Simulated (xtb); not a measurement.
xtb input (GFN1-xTB):

```bash
xtb mol.xyz --gfn 1 --sp --chrg 0 --uhf 0
```
mol.xyz:
```
2

Zn    -0.00000000    -0.00000000    -1.70988717
Zn     0.00000000     0.00000000     1.70988717
```

End of the output:

```
         :::::::::::::::::::::::::::::::::::::::::::::::::::::
         ::                     SUMMARY                     ::
         :::::::::::::::::::::::::::::::::::::::::::::::::::::
         :: total energy              -1.675890162439 Eh    ::
         :: gradient norm              0.017550710891 Eh/a0 ::
         :: HOMO-LUMO gap              5.003263406201 eV    ::
         ::.................................................::
         :: SCC energy                -1.675255045738 Eh    ::
         :: -> electrostatic           0.000000807967 Eh    ::
         :: repulsion energy           0.000001018187 Eh    ::
         :: dispersion energy         -0.000636134888 Eh    ::
         :: halogen bond corr.         0.000000000000 Eh    ::
         :: add. restraining           0.000000000000 Eh    ::
         :: total charge              -0.000000000000 e     ::
         :::::::::::::::::::::::::::::::::::::::::::::::::::::

           -------------------------------------------------
          |                Property Printout                |
           -------------------------------------------------

    * Orbital Energies and Occupations

         #    Occupation            Energy/Eh            Energy/eV
      -------------------------------------------------------------
         1        2.0000           -0.4268832             -11.6161
         2        2.0000           -0.4100464             -11.1579 (HOMO)
         3                         -0.2261799              -6.1547 (LUMO)
         4                         -0.2261799              -6.1547
         5                         -0.2034512              -5.5362
         6                         -0.0736369              -2.0038
         7                         -0.0736369              -2.0038
         8                          0.2424383               6.5971
      -------------------------------------------------------------
                  HL-Gap            0.1838665 Eh            5.0033 eV
             Fermi-level           -0.3181131 Eh           -8.6563 eV

  Mulliken/CM5 charges         n(s)   n(p)   n(d)
     1Zn    0.00000  0.00000   1.861  0.139  0.000
     2Zn    0.00000  0.00000   1.861  0.139  0.000

Wiberg/Mayer (AO) data.
largest (>0.10) Wiberg bond orders for each atom

 ---------------------------------------------------------------------------
     #   Z sym  total        # sym  WBO       # sym  WBO       # sym  WBO
 ---------------------------------------------------------------------------
     1  30 Zn   0.516 --     2 Zn   0.516
     2  30 Zn   0.516 --     1 Zn   0.516
 ---------------------------------------------------------------------------

Topologies differ in total number of bonds
Writing topology from bond orders to xtbtopo.mol

 dipole moment from electron density (au)
     X       Y       Z
   0.0000   0.0000  -0.0000  total (Debye):    0.000

           -------------------------------------------------
          | TOTAL ENERGY               -1.675890162439 Eh   |
          | GRADIENT NORM               0.017550710891 Eh/α |
          | HOMO-LUMO GAP               5.003263406201 eV   |
Note: The following floating-point exceptions are signalling: IEEE_DENORMAL
normal termination of xtb
           -------------------------------------------------

------------------------------------------------------------------------
------------------------------------------------------------------------
 total:
 SCF:
```
